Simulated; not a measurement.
Values are calculated unless marked as measured or tabulated.
Species: Cf IV. Configuration: [Rn] 5f9.

Code: a radial shooting solver on a logarithmic mesh with Libxc functionals. Model: Dirac Kohn-Sham, PBEsol, spin-unpolarised, spherical densities, point nucleus; open shells are shared between the two j in proportion to 2j + 1; speed of light set to 411.108 atomic units (3 times the physical value, a model run).

Energy parts (eV):
total: -818859.12
kinetic: 834224.22
electron-nucleus: -1954673.41
Hartree: 314677.14
exchange-correlation: -13087.07

Orbitals (lengths in bohr, moments of r in powers of bohr; r(max) is where P^2 peaks):
orbital     occ.  eigenvalue (eV)      <r^2>      <r>    r(max)
1s1/2          2        -116273.6  0.0003074  0.01513  0.009952
2s1/2          2        -20611.43   0.004673  0.06308   0.05421
2p1/2          2        -19981.66   0.003404  0.05294   0.04161
2p3/2          4        -19569.87   0.003530  0.05402   0.04253
3s1/2          2        -5322.906    0.02809   0.1570    0.1466
3p1/2          2        -5012.444    0.02550   0.1485    0.1370
3p3/2          4        -4917.880    0.02612   0.1503    0.1387
3d3/2          4        -4346.371    0.01962   0.1298    0.1076
3d5/2          6        -4320.561    0.01979   0.1305    0.1082
4s1/2          2        -1406.746     0.1239   0.3320    0.3177
4p1/2          2        -1260.455     0.1234   0.3302    0.3137
4p3/2          4        -1235.272     0.1261   0.3337    0.3171
4d3/2          4        -965.6253     0.1231   0.3276    0.3037
4d5/2          6        -959.2951     0.1239   0.3287    0.3048
4f5/2          6        -585.2075     0.1123   0.3111    0.2551
4f7/2          8        -583.2921     0.1127   0.3117    0.2556
5s1/2          2        -329.1198     0.5058   0.6731    0.6423
5p1/2          2        -270.0116     0.5452   0.6973    0.6583
5p3/2          4        -263.6425     0.5572   0.7050    0.6652
5d3/2          4        -160.7289     0.6747   0.7714    0.7049
5d5/2          6        -159.3772     0.6799   0.7743    0.7074
6s1/2          2         -65.8544      2.504    1.499     1.369
6p1/2          2         -49.0582      3.107    1.666     1.492
6p3/2          4         -48.0548      3.189    1.688     1.511
5f5/2    3.85714         -39.8617      1.314    1.049    0.8309
5f7/2    5.14286         -39.6360      1.322    1.052    0.8327

The highest occupied level is 5f7/2 at -39.636 eV. The density falls to 0.001 e/bohr^3 at r = 3.42 bohr.

Cost: the calculation behind this took 0.23 s on one thread (processor not recorded).
